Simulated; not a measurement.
An input meant for the cluster Si2Pt⁺ (charge 1, doublet).

A further run on the cluster Si₂Pt⁺ (the lowest doublet isomer of a short search).

```yaml
crystal:
  periodic: [false, false, false]
  atoms:
    - {symbol: Pt, position_ang: [-0.268596, 1.121113, -0.187231]}
    - {symbol: Si, position_ang: [1.010081, -0.296669, 1.047879]}
    - {symbol: Si, position_ang: [-0.551618, -1.156862, -0.699054]}
basis:
  gaussian: {orbitals: def2-mTZVPP, fitting: {mean_field: cc-pVTZ-jkfit}}
total_charge: 1
magnetization: {spin_polarized: true, initial_magnetization: 1}
hamiltonian: {xc: {name: revPBE}, dispersion: d3bjatm}
scf: {lower_state_search: off}
relax: {f_tol: 0.001, max_steps: 3}
output: {forces: true}
```

```sh
$ dft run in.yaml --threads 4 --pin off --events-out ev --progress --plain --max-ram 3916MiB
```

It prints (some lines left out):

```
Functional definition: revPBE
Error: [file] the basis set cc-pVTZ-JKFIT has no functions for Pt
```

In the def2 sets Pt takes a core potential; there is no spin–orbit coupling.

Cost: the run behind this (3 atoms in its input) lasted 0.05 s of wall time on 4 threads of Arm Neoverse V2. The host was shared, and the program was a development build.
